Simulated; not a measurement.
Species: the californium ion Cf4+. Configuration: [Rn] 5f8. Method: Dirac Kohn-Sham, BLYP, spin-unpolarised, spherical densities, point nucleus; open shells are shared between the two j in proportion to 2j + 1; computed with a radial shooting solver on a logarithmic mesh with Libxc functionals.

Unscreened Slater integrals over Kohn-Sham orbitals (cm^-1). Large and small components are both included.

| integral | value |
|---|---|
| F0(5f7/2,5f7/2) | 181580 |
| F2(5f7/2,5f7/2) | 90752 |
| F4(5f7/2,5f7/2) | 59430 |
| F6(5f7/2,5f7/2) | 43695 |
| F0(5f7/2,5f5/2) | 183730 |
| F2(5f7/2,5f5/2) | 91840 |
| F4(5f7/2,5f5/2) | 60165 |
| G2(5f7/2,5f5/2) | 91699 |
| G4(5f7/2,5f5/2) | 60089 |
| G6(5f7/2,5f5/2) | 44194 |
| F0(5f7/2,6p3/2) | 139510 |
| F2(5f7/2,6p3/2) | 60200 |
| G2(5f7/2,6p3/2) | 36601 |
| G4(5f7/2,6p3/2) | 27599 |
| F0(5f7/2,6p1/2) | 154930 |
| G4(5f7/2,6p1/2) | 38218 |
| F0(5f5/2,5f5/2) | 185950 |
| F2(5f5/2,5f5/2) | 93033 |
| F4(5f5/2,5f5/2) | 60988 |
| F0(5f5/2,6p3/2) | 140340 |
| F2(5f5/2,6p3/2) | 59580 |
| G2(5f5/2,6p3/2) | 35018 |
| G4(5f5/2,6p3/2) | 26591 |
| F0(5f5/2,6p1/2) | 156110 |
| G2(5f5/2,6p1/2) | 50774 |
| F0(6p3/2,6p3/2) | 122040 |
| F2(6p3/2,6p3/2) | 67124 |
| F0(6p3/2,6p1/2) | 130160 |
| G2(6p3/2,6p1/2) | 66076 |
| F0(6p1/2,6p1/2) | 141110 |

The run behind this took 0.21 s (wall time) on one thread (processor not recorded).
